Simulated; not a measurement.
Question: Spin polarisation of the 6p4 shell in the astatine ion At+. Start: [Hg] 6p(up 2, down 2); electrons of 6p are moved from spin down to spin up, other shells keep equal spins. Method: non-relativistic Kohn-Sham, SCAN, spin-polarised, spherical densities, point nucleus; meta-GGA in the generalised Kohn-Sham scheme; computed with a radial shooting solver on a logarithmic mesh with Libxc functionals. Estimate the energy gained and the exchange splitting at a moment of 2 Bohr magnetons.

Answer: At moment 2 the spin-polarisation energy is -0.873 eV and the 6p exchange splitting 1.739 eV, that is 0.869 eV per Bohr magneton; E = -I m^2/4 would give I = 0.873 eV.

Run times: of two timed runs behind this, the shorter took 0.25 s of wall time and the longer 0.39 s, on one thread (processor not recorded).
